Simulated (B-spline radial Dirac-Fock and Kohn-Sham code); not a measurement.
**Binding energies of At⁶⁶⁺**

System: astatine as At⁶⁶⁺, [Ar] 3d1; nuclear rms radius 5.5391 fm (A = 210).

The computed values come from a B-spline atomic structure program: Dirac-Fock energy differences between relaxed states, corrected for Breit and QED terms. Electron correlation is not included. Energies are counted from the vacuum level.

All terms are in eV, carry their sign (relaxation lowers the binding energy) and add up to the binding energy; ⟨r⟩ is the mean radius of the orbital in the initial state.

```csv
subshell,−ε (Koopmans),relaxation,Breit,QED,binding energy,⟨r⟩ (bohr)
K (1s),101660.2,-40.06,-367.84,-193.96,101058.4,0.015
L1 (2s),22742.4,-9.79,-44.31,-31.18,22657.2,0.063
L2 (2p1/2),22079.2,-13.02,-70.55,-1.58,21994.1,0.052
L3 (2p3/2),19434.8,-10.19,-39.02,-3.91,19381.7,0.061
M1 (3s),8851.8,-1.29,-10.44,-8.31,8831.8,0.156
M2 (3p1/2),8578.6,-1.64,-16.99,-0.77,8559.2,0.146
M3 (3p3/2),7891.8,-1.25,-9.30,-1.29,7880.0,0.160
"M4,5 (3d)",7490.6,-1.70,-5.20,0.18,7483.8,0.141
```

For the deepest level, K (1s), the Breit terms make up -0.364 % of the binding energy, QED -0.192 % and orbital relaxation -0.040 %.

Going to the tabulated ground configuration of the next ion removes an electron from M4,5 (3d), computed at 7483.8 eV. NIST lists 7570 ± 40 eV as the ionisation energy of this species (theoretical), +86.16 eV from the computed value. Where a p, d or f shell is open in either ion the computed value averages over both j values and all terms, while the table refers to the lowest levels; that difference holds spin-orbit splitting (largest in heavy or highly charged ions), term energies where several electrons share open shells, and correlation, and it can reach 10 % or more.
